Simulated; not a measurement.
Values are calculated unless marked as measured or tabulated.
Pu+, 93 electrons, occupied as [Rn] 5f6 7s1. Code: a radial shooting solver on a logarithmic mesh with Libxc functionals. Model: Dirac Kohn-Sham, PBE, spin-unpolarised, spherical densities, finite nucleus; open shells fill j = l - 1/2 first; Fermi nuclear charge, rms radius 5.8948 fm.

Normalised radial functions P(r) = r R(r) (large component), r in bohr:

r,5d5/2,6p1/2,6p3/2
0.0006259,0.0000,0.0078,0.0005
0.0007345,0.0000,0.0090,0.0007
0.000862,0.0000,0.0104,0.0010
0.001012,0.0000,0.0120,0.0013
0.001187,0.0000,0.0139,0.0017
0.001382,0.0000,0.0160,0.0023
0.001622,0.0001,0.0186,0.0030
0.001903,0.0001,0.0217,0.0040
0.002233,0.0002,0.0253,0.0054
0.002621,0.0003,0.0296,0.0071
0.003076,0.0004,0.0348,0.0094
0.003609,0.0006,0.0409,0.0124
0.004235,0.0010,0.0481,0.0162
0.00497,0.0015,0.0566,0.0211
0.005833,0.0024,0.0665,0.0273
0.00679,0.0036,0.0774,0.0347
0.007968,0.0056,0.0904,0.0441
0.009351,0.0086,0.1049,0.0556
0.01097,0.0130,0.1206,0.0692
0.01288,0.0196,0.1368,0.0847
0.01511,0.0292,0.1523,0.1018
0.01773,0.0430,0.1656,0.1196
0.02081,0.0625,0.1744,0.1364
0.02442,0.0894,0.1755,0.1500
0.02866,0.1254,0.1654,0.1571
0.03363,0.1720,0.1407,0.1539
0.03915,0.2264,0.1012,0.1376
0.04595,0.2931,0.0420,0.1032
0.05392,0.3649,-0.0324,0.0498
0.06327,0.4330,-0.1137,-0.0197
0.07425,0.4832,-0.1878,-0.0971
0.08714,0.4969,-0.2355,-0.1674
0.1023,0.4532,-0.2366,-0.2108
0.12,0.3353,-0.1767,-0.2072
0.1408,0.1391,-0.0564,-0.1439
0.1653,-0.1178,0.1015,-0.0252
0.1924,-0.3777,0.2451,0.1145
0.2258,-0.6035,0.3339,0.2444
0.2649,-0.7062,0.3108,0.3032
0.3109,-0.6278,0.1605,0.2515
0.3648,-0.3545,-0.0809,0.0880
0.4282,0.0692,-0.3304,-0.1402
0.5024,0.5473,-0.4859,-0.3493
0.5896,0.9618,-0.4689,-0.4496
0.6919,1.2126,-0.2608,-0.3844
0.812,1.2551,0.0840,-0.1573
0.9529,1.1139,0.4615,0.1681
1.109,0.8769,0.7519,0.4820
1.302,0.6009,0.9179,0.7345
1.528,0.3615,0.9243,0.8570
1.793,0.1897,0.8024,0.8428
2.104,0.0858,0.6109,0.7233
2.469,0.0329,0.4099,0.5493
2.897,0.0105,0.2419,0.3704
3.4,0.0027,0.1245,0.2211
3.99,0.0005,0.0550,0.1155
4.682,0.0001,0.0204,0.0519
5.451,0.0000,0.0066,0.0207
6.396,0.0000,0.0016,0.0065
7.506,0.0000,0.0003,0.0016
8.809,0.0000,0.0000,0.0003
10.34,0.0000,0.0000,0.0000
12.13,0.0000,0.0000,0.0000

5d5/2: eigenvalue -107.20 eV, 2 radial nodes at r = 0.154, 0.418 bohr, <r> = 0.857 bohr, 90 % of the charge inside 1.25 bohr. 6p1/2: eigenvalue -35.835 eV, 4 radial nodes at r = 0.0504, 0.149, 0.347, 0.783 bohr, <r> = 1.60 bohr, 90 % of the charge inside 2.31 bohr. 6p3/2: eigenvalue -26.033 eV, 4 radial nodes at r = 0.0606, 0.170, 0.389, 0.880 bohr, <r> = 1.85 bohr, 90 % of the charge inside 2.69 bohr.

Run time: the calculation behind this took 0.26 s of wall time on one thread (processor not recorded).
